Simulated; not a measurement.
Species: Bk+. Configuration: [Rn] 5f9 7s1. All-electron calculation, Dirac Kohn-Sham, PBEsol, spin-unpolarised, spherical densities, finite nucleus; open shells fill j = l - 1/2 first; Fermi nuclear charge, rms radius 5.82 fm (estimated from 0.836 A^(1/3) + 0.57 fm). Program: a radial shooting solver on a logarithmic mesh with Libxc functionals.

Normalised radial functions P(r) = r R(r) (large component), r in bohr:

```
   r/bohr * 5d5/2, o 6p3/2, + 5f5/2 (the largest magnitude, 1.27, reaches the edge; | marks zero, & curves that meet)
0.0006062                             &
0.0008348                             &
 0.001141                             &
 0.001571                             &
 0.002163                             &
 0.002979                             &
 0.004069                             &
 0.005604                             &o
 0.007717                             &o
  0.01063                             & o
  0.01452                             +*o
  0.01999                             +* o
  0.02754                             +  &
  0.03792                             +  o *
   0.0518                             |&      *
  0.07134                           o | +        *
  0.09825                        o    |   +     *
   0.1353                          o  |  *    +
   0.1848                    *        |  o      +
   0.2545             *               |      o  +
   0.3505                      *      | o+
   0.4827                     &       |            *
   0.6595            +        o       |                          *
   0.9082        +                    |   o                   *
    1.251           +                 |           *   o
    1.722                 +           |   *             o
    2.353                       +     |*          o
     3.24                          +  *    o
    4.463                            +*o
    6.146                             &
    8.396                             &
    11.56                             &
```

5d5/2: eigenvalue -122.19 eV, 2 radial nodes at r = 0.148, 0.398 bohr, <r> = 0.803 bohr, 90 % of the charge inside 1.17 bohr. 6p3/2: eigenvalue -27.467 eV, 4 radial nodes at r = 0.0583, 0.163, 0.371, 0.831 bohr, <r> = 1.76 bohr, 90 % of the charge inside 2.57 bohr. 5f5/2: eigenvalue -10.591 eV, 1 radial node at r = 0.390 bohr, <r> = 1.22 bohr, 90 % of the charge inside 1.99 bohr.

Cost: the calculation behind this took 0.16 s of wall time on one thread (processor not recorded).
